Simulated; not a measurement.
Program: an electronic-structure code. Geometries: PBE0-D4/def2-TZVP. ΔE: electronic, gas phase. CBS: MP2 limit from def2 TZ/QZ plus the TZ coupled-cluster correction, frozen cores. This one scheme is used for every species. DFT in def2-TZVPP. B3LYP here is the variant with VWN-RPA as its local correlation; programs differ in this. Each species was taken in one conformer, which may not be the lowest.

Reaction (formal exchange of groups at a C–B bond): `BC1CC1` + CH₃NH₂ → `NCC1CC1` + BH₃

Problem. Is it downhill or uphill in electronic energy at CCSD(T)/CBS, and by how much? (Estimate.)

Solution. The calculation gave: Uphill: ΔE = +58.7 kJ/mol.

Problem. What do these levels give: PBE-D4, PBE0-D4, B3LYP-D4, ωB97X-V, B3LYP, SCS-MP2/def2-TZVPP, CCSD/def2-TZVPP, CCSD(T)/def2-TZVPP, HF/def2-QZVPP, MP2/def2-QZVPP, MP2/CBS(def2), CCSD/CBS(def2)? (An estimate is asked.)

Solution. Computed: PBE-D4 68.1, PBE0-D4 63.6, B3LYP-D4 62.8, ωB97X-V 56.3, B3LYP 67.4, SCS-MP2/def2-TZVPP 55.2, CCSD/def2-TZVPP 55.4, CCSD(T)/def2-TZVPP 56.3, HF/def2-QZVPP 53.7, MP2/def2-QZVPP 58.9, MP2/CBS(def2) 59.8, CCSD/CBS(def2) 57.8 kJ/mol.

Largest T1 diagnostic among the species: 0.010.

From PBE to PBE0 (25 % exact exchange), in def2-TZVPP and without D4, ΔE moves by −4.8 kJ/mol. The D4 term adds −4.6 kJ/mol with B3LYP and −2.8 kJ/mol with PBE0; it sums over pairs of atoms, weighted by their polarisabilities, and B3LYP, whose exchange is more repulsive, gets the larger term. In def2-TZVPP, CCSD(T) changes the Hartree–Fock value by +3.0 kJ/mol (the triples alone add +0.9 kJ/mol) and MP2 changes it by +4.1 kJ/mol.

Wall times of runs on species here (4 to 14 atoms): PBE-D4/def2-TZVPP single point (4 runs), 0.65 to 3.2 s each on 2 to 4 threads; CCSD(T)/def2-QZVPP single point, 4.6 s on 2 threads; PBE0-D4/def2-TZVP relaxation (4 runs), 2 to 25 s each on 2 to 4 threads; CCSD(T)/def2-TZVPP single point (4 runs), 0.85 s to 4.1 min each on 2 to 4 threads. The processor was Arm Neoverse V1 (where recorded). Some hosts were shared with other jobs. The program was a development build.
